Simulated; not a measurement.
Reactions of BClH2O, SMILES `OBCl`.

Gas-phase electronic energies from the program, PBE0-D4/def2-TZVP geometries. CBS: MP2 limit from def2 TZ/QZ plus the TZ coupled-cluster correction, frozen cores. This one scheme is used for every species. Functionals use def2-TZVPP. One conformer a species, not always the lowest.

```
                                                   reaction  PBE-D4 (kJ/mol)  B2PLYP (kJ/mol)  HF/CBS(def2) (kJ/mol)  ωB97M-V (kJ/mol)
                             `OBCl` + CH₃SH → `CSBCl` + H₂O               47               60                     79                59
                  `OBCl` + `C=CCSC=C` → `C=CSBO` + `C=CCCl`               52               53                     52                56
              `OBCl` + `C[SiH]1SS1` → `OB[SiH]1SS1` + `CCl`              175              186                    189               191
`OBCl` + `CO[SiH2][SiH2]Cl` → `COB(O)Cl` + `[SiH3][SiH2]Cl`              -49              -42                    -39               -46
                              `OBCl` + CH₃SH → `CSBO` + HCl               20               27                     37                26
```

(1) Give the CCSD(T)/CBS values in the same order. (An estimate is asked.)

Largest T1 diagnostic: 0.015, for `OB[SiH]1SS1`.

Answers

(1) The program gave: 51, 54, 185, -43, 23 kJ/mol.

Wall-clock times of runs on species here (2 to 14 atoms): PBE-D4/def2-TZVPP single point (15 runs), 0.25 to 3.4 s each on 2 to 4 threads, plus one NVIDIA H100 GPU for one of the runs; PBE0-D4/def2-TZVP vibrational analysis (12 runs), 0.8 s to 3.2 min each on 2 to 4 threads. They ran on various AMD EPYC, Arm Neoverse and Intel Xeon processors (where recorded). Some hosts and some GPUs were shared, and the program was a development build.
